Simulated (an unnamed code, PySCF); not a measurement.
Energy difference 2 R1 → P1, each structure at its B3LYP-D3(BJ)/def2-TZVP stationary point, reached from a drawn start (curvature not checked).
R1, CH4 (SMILES C) (charge 0, multiplicity 1):
```json
[
 {"atom": "C", "x (Å)": "0.0000", "y (Å)": "0.0000", "z (Å)": "0.0000"},
 {"atom": "H", "x (Å)": "0.6289", "y (Å)": "0.6289", "z (Å)": "0.6289"},
 {"atom": "H", "x (Å)": "-0.6289", "y (Å)": "-0.6289", "z (Å)": "0.6289"},
 {"atom": "H", "x (Å)": "0.6289", "y (Å)": "-0.6289", "z (Å)": "-0.6289"},
 {"atom": "H", "x (Å)": "-0.6289", "y (Å)": "0.6289", "z (Å)": "-0.6289"}
]
```
P1, C2H8 (SMILES C.C) (charge 0, multiplicity 1):
```xyz
10

C      0.000     0.000    -2.048
H      0.000     0.000    -0.959
H      0.992    -0.266    -2.412
H     -0.266     0.992    -2.412
H     -0.726    -0.726    -2.411
C      0.000     0.000     2.048
H      0.000     0.000     3.138
H      0.992    -0.266     1.686
H     -0.266     0.992     1.686
H     -0.726    -0.726     1.685
```

P less R. No zero-point or thermal terms. One arrangement of each flexible species, with no search for the lowest. No counterpoise correction.

Correlated levels freeze the cores.

Run with the unnamed code; PySCF for the D3/D4 terms. All values are computed, each at the level named.

Total energies in hartree:

```json
[
 {"structure": "R1", "PBE/def2-TZVPPD": "-40.464315", "B3LYP-D3(BJ)/def2-TZVPPD": "-40.541067", "CCSD(T)/aug-cc-pVTZ": "-40.440930"},
 {"structure": "P1", "PBE/def2-TZVPPD": "-80.928934", "B3LYP-D3(BJ)/def2-TZVPPD": "-81.082793", "CCSD(T)/aug-cc-pVTZ": "-80.882708"}
]
```

Question: Work out the reaction energy at each level in kcal/mol (1 hartree = 627.50947 kcal/mol), and say how far PBE/def2-TZVPPD lies from CCSD(T)/aug-cc-pVTZ.

Answer: 
- PBE/def2-TZVPPD: (-80.928934) − 2 × (-40.464315) = -0.000304 hartree = -0.19 kcal/mol
- B3LYP-D3(BJ)/def2-TZVPPD: (-81.082793) − 2 × (-40.541067) = -0.000659 hartree = -0.41 kcal/mol
- CCSD(T)/aug-cc-pVTZ: (-80.882708) − 2 × (-40.440930) = -0.000848 hartree = -0.53 kcal/mol
PBE/def2-TZVPPD less CCSD(T)/aug-cc-pVTZ: 0.34 kcal/mol. CCSD(T)/aug-cc-pVTZ is the level counted from, the highest shown, and no exact or measured value.
